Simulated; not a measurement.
Reactions of C2H10AlBSi (`[CH3][Al]([CH3])[BH][SiH3]`).

Program: an electronic-structure code. Geometries: PBE0-D4/def2-TZVP. ΔE: electronic, gas phase. CCSD(T)/CBS adds triple-zeta CCSD(T) − MP2 to the extrapolated MP2 energy (def2 sets, frozen cores). This one scheme is used for every species. Functionals use def2-TZVPP. def2 core potentials past Kr. For In, Se, Te outer-core shells are correlated without core-valence functions, which leaves a few kJ/mol of doubt a bond. Scalar relativity is left out up to krypton. One conformer a species, not always the lowest.

| reaction | PBE-D4 (kJ/mol) |
| --- | --- |
| `[CH3][Al]([CH3])[BH][SiH3]` + `C[SiH2]OB(O)O` → `[CH3][Al]([CH3])[O]B(O)O` + `C[SiH2]B[SiH3]` | -63 |
| `[CH3][Al]([CH3])[BH][SiH3]` + HCl → `[SiH3]BCl` + `[CH3][AlH][CH3]` | -108 |
| `[CH3][Al]([CH3])[BH][SiH3]` + `OCF` → `FCOB[SiH3]` + `[CH3][AlH][CH3]` | -136 |
| `[CH3][Al]([CH3])[BH][SiH3]` + `C[Se]C#N` → `C[Se]B[SiH3]` + `[CH3][Al]([CH3])[C]#N` | -223 |
| `[CH3][Al]([CH3])[BH][SiH3]` + `[OH][In]([F])[SH]` → `[F][In]([SH])[O][SiH3]` + `[BH2][Al]([CH3])[CH3]` | -72 |
| `[CH3][Al]([CH3])[BH][SiH3]` + `[F][ZnH]` → `[F][Zn][BH][SiH3]` + `[CH3][AlH][CH3]` | -12 |
| `[CH3][Al]([CH3])[BH][SiH3]` + `O=C[TeH]` → `O=C[Te][SiH3]` + `[BH2][Al]([CH3])[CH3]` | -55 |
| `[CH3][Al]([CH3])[BH][SiH3]` + `OC(O)[SiH3]` → `OC([SiH3])O[SiH3]` + `[BH2][Al]([CH3])[CH3]` | -64 |
| `[CH3][Al]([CH3])[BH][SiH3]` + `CNCS` → `CNCS[SiH3]` + `[BH2][Al]([CH3])[CH3]` | -65 |
| `[CH3][Al]([CH3])[BH][SiH3]` + `C[SiH2]C#N` → `C[SiH2]B[SiH3]` + `[CH3][Al]([CH3])[C]#N` | -41 |

Task: Give the CCSD(T)/CBS values in the same order. (An estimate is asked.)

Result: the program gave: -59, -112, -145, -243, -104, -15, -65, -87, -70, -43 kJ/mol.

Largest T1 diagnostic: 0.018, for `[F][ZnH]`.

Wall-clock times of runs on species here (2 to 15 atoms): PBE-D4/def2-TZVPP single point (24 runs), 0.25 to 4.4 s each on 2 to 4 threads, plus one NVIDIA H100 GPU for 2 of the runs; PBE0-D4/def2-TZVP vibrational analysis (16 runs), 1.5 s to 4.4 min each on 2 to 4 threads. They ran on various AMD EPYC, Arm Neoverse and Intel Xeon processors (where recorded). Some hosts and some GPUs were shared, so the times are rough. The program was a development build.
